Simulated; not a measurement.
A set of 12 reactions (hydrolysis), with CCSD(T)/CBS values in kJ/mol:

```csv
reaction,ΔE
`N[Si]1(Cl)CN1` + H₂O → `O[Si]1(Cl)CN1` + NH₃,-31.2
`NCCO[SiH3]` + H₂O → `OCCO[SiH3]` + NH₃,10.7
`O[SiH](Cl)[SiH2]Cl` + H₂O → `O[SiH](O)[SiH2]Cl` + HCl,2.7
`C/C=C(\C)[SiH3]` + H₂O → `C/C([SiH3])=C\O` + CH₄,18.5
`CC(N)(N)F` + H₂O → `NC(N)(O)F` + CH₄,5.1
`[F][Al]([Cl])[O][SiH3]` + H₂O → `[OH][Al]([Cl])[O][SiH3]` + H–F,45.1
`CC(C)(C)[NH][In]([Cl])[Cl]` + H₂O → `[OH][In]([Cl])[Cl]` + `CC(C)(C)N`,1.8
`C[SiH2][SiH](N)Cl` + H₂O → `C[SiH2][SiH](N)O` + HCl,14.0
`CO[C](=N)[GeH3]` + H₂O → `N=[C](O)[GeH3]` + CH₃OH,18.0
`N[Si]1(Cl)CN1` + H₂O → `N[Si]1(O)CN1` + HCl,4.7
`FC[O][GaH][F]` + H₂O → `OC[O][GaH][F]` + H–F,-20.8
`[SiH3]CBC=S` + H₂O → `OBC[SiH3]` + `C=S`,-113.4
```

Gas-phase electronic energies from the program, PBE0-D4/def2-TZVP geometries. CCSD(T)/CBS is the MP2 limit (def2-TZVPP, def2-QZVPP) plus CCSD(T) − MP2 in def2-TZVPP, frozen cores. This one scheme is used for every species. Double bonds are as drawn, so ΔE can hold a change between cis and trans. Functionals use def2-TZVPP. B3LYP here is the variant with VWN-RPA as its local correlation; programs differ in this. def2 core potentials past Kr. For Ga, Ge, In outer-core shells are correlated without core-valence functions, which leaves a few kJ/mol of doubt a bond. Scalar relativity is left out up to krypton. One conformer a species, not always the lowest. Close contacts that the SMILES don't draw, and that count in the energies: Ga···F 2.19 Å in `FC[O][GaH][F]`; Ga···O 2.12 Å in `OC[O][GaH][F]`.

Problem. Give the mean, mean absolute and largest difference (level minus CCSD(T)/CBS, kJ/mol) for: r2SCAN-D4, ωB97M-V, PBE, r2SCAN, PBE0, B3LYP, HF/def2-TZVPP, MP2/def2-TZVPP, SCS-MP2/def2-TZVPP, CCSD/def2-TZVPP, CCSD(T)/def2-TZVPP, SCS-MP2/def2-QZVPP, HF/CBS(def2), CCSD/CBS(def2). (An estimate is asked.)

Solution. The calculation gave: 
| level | mean | mean absolute | largest |
| --- | --- | --- | --- |
| r2SCAN-D4 | -4.3 | 6.2 | -16.7 |
| ωB97M-V | -4.3 | 5.5 | -11.1 |
| PBE | -4.3 | 7.3 | -18.7 |
| r2SCAN | -5.2 | 6.9 | -17.7 |
| PBE0 | -4.2 | 5.8 | -16.4 |
| B3LYP | -8.3 | 11.0 | -24.0 |
| HF/def2-TZVPP | -11.2 | 14.3 | -31.3 |
| MP2/def2-TZVPP | -0.9 | 1.8 | 3.5 |
| SCS-MP2/def2-TZVPP | -3.9 | 4.2 | -9.7 |
| CCSD/def2-TZVPP | -5.1 | 5.3 | -11.6 |
| CCSD(T)/def2-TZVPP | -3.9 | 4.0 | -7.1 |
| SCS-MP2/def2-QZVPP | -1.6 | 1.9 | -6.3 |
| HF/CBS(def2) | -10.6 | 14.4 | -31.1 |
| CCSD/CBS(def2) | -1.2 | 1.6 | -5.2 |

The largest T1 diagnostic in the set is 0.017, for `[SiH3]CBC=S` (customary mark 0.02).

CCSD(T)/CBS is a level of theory with its own doubt, and the functionals carry their triple-zeta basis error, so these figures describe this set and don't rank the functionals.

Wall-clock times of runs on species here (2 to 18 atoms): PBE0-D4/def2-TZVPP single point (31 runs), 0.15 to 12 s each on 2 to 5 threads, plus one NVIDIA H100 GPU for one of the runs; CCSD(T)/def2-QZVPP single point (7 runs), 0.75 to 87 s each on 2 threads; B97M-V/def2-TZVPP single point (25 runs), 0.45 to 14 s each on 2 to 5 threads, plus one NVIDIA H100 GPU for one of the runs; MP2/def2-QZVPP single point (24 runs), 9.5 to 42 s each on 2 to 5 threads, plus one NVIDIA H100 GPU for one of the runs; PBE0-D4/def2-TZVP relaxation (31 runs), 0.65 s to 2.3 min each on 2 to 5 threads, plus one NVIDIA H100 GPU for one of the runs; PBE0-D4/def2-TZVP vibrational analysis (24 runs), 0.8 s to 5.1 min each on 2 to 4 threads. They ran on various AMD EPYC, Arm Neoverse and Intel Xeon processors (where recorded). Some hosts and some GPUs were shared, and the program was a development build.
